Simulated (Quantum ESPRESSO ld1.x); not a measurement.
Question: Coherent X-ray form factor from a spherical all-electron density. All-electron calculation, scalar-relativistic Kohn-Sham, LDA (Slater exchange, VWN5 correlation), spin-polarised, spherical densities, point nucleus. Program: ld1.x of Quantum ESPRESSO 7.5.

| sin(theta)/lambda (1/angstrom) | f0 (electrons) |
|---|---|
| 0.05 | 79.581 |
| 0.1 | 78.357 |
| 0.15 | 76.421 |
| 0.2 | 73.909 |
| 0.25 | 70.983 |
| 0.3 | 67.805 |
| 0.4 | 61.255 |
| 0.5 | 55.093 |
| 0.6 | 49.687 |
| 0.8 | 41.175 |
| 1 | 34.870 |
| 1.25 | 28.721 |
| 1.5 | 23.818 |
| 2 | 17.315 |

The species is in the configuration that NIST lists as its ground one. Which atom or ion scatters so?

Answer: The protactinium ion Pa11+, [Hg]. Extrapolating in s^2 from the first two rows gives f0(0) = 80.0, near the electron count 80; among species with that count, the fall with angle is slower the higher Z, and the table is that of Z = 91; from so few rows the species is fixed only to a neighbour or two.

Timing: the run behind this took 0.93 s of wall time on one thread (processor not recorded).
